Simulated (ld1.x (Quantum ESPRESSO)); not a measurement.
PBEsol TM dataset for americium (Am), scalar-relativistic all-electron reference.

- Element: Am (Z = 95)
- Generator: ld1.x (Quantum ESPRESSO) 7.5
- Type: norm-conserving Troullier–Martins (Kleinman–Bylander form)
- Functional: PBEsol
- Relativity: scalar-relativistic
- Frozen core: [Xe] 4f14 5d10
- Valence charge: 17
- Reference configuration: 5f7 6s2 6p6 6d0 7s0 7p0 (charge +2)
- Partial waves: 6s (bound): rc 1.45 bohr; 6d (bound, empty): rc 2.35 bohr; 5f (bound): rc 1.30 bohr; 6p (bound): rc 1.65 bohr
- Local potential: the p channel
- Core correction: Bessel-smoothed model core, default radius (core density twice the valence density)

Poles of the logarithmic derivatives, all-electron (AE) and pseudo (PS). s: poles at -4.6, 3.7 (AE) and -4.6, 3.3 (PS) Ry. p: poles at -2.1 (AE) and -2.1 (PS) Ry. d: poles at 0.9 (AE) and 0.9 (PS) Ry. f: poles at -1.0, 4.9 (AE) and -1.0 (PS) Ry. Test radius 2.56 bohr.

- Cutoffs needed: 140 Ry and 160 Ry (the cutoffs (Ry, on a coarse ladder) from which the occupation-weighted sum of valence levels, in a spherical-Bessel basis at the reference potential, stays within 10 and 1 mRy of its value at 400 Ry)
- Ghost test: no extra level below or beside the all-electron valence levels (s, d, f, p tested) (spherical-Bessel basis up to 400 Ry, 20 bohr box)
- Configuration tests: 2 of 7 tests not solved or not reliable; not counted: 5f7 6s2 6p6 6d0 7s0 7p2 (solver errors, printed error -7.3 eV); 5f7 6s2 6p6 6d0 7s1 7p1 (solver errors, printed error -12.3 eV)

The calculation behind this took 7.2 s on one thread (processor not recorded).
